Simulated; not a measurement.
This triplet lies 0.87 eV below the relaxed singlet at the level B3LYP/cc-pVTZ // B3LYP-D3(BJ)/def2-TZVP.

A geometry relaxed with B3LYP-D3(BJ)/def2-TZVP, charge 1, multiplicity 3:

```xyz
7

H     -1.1633     1.2101    -0.0369
N      2.8453    -0.3963    -0.0329
H     -1.3945    -0.3751    -0.8575
H     -1.3609    -0.2887     0.9400
C     -0.9619     0.1340     0.0111
N      0.4317    -0.0605    -0.0054
C      1.6036    -0.2235    -0.0183
```

Q: Write the SMILES of this molecule.

A: `C[N+]C#N`
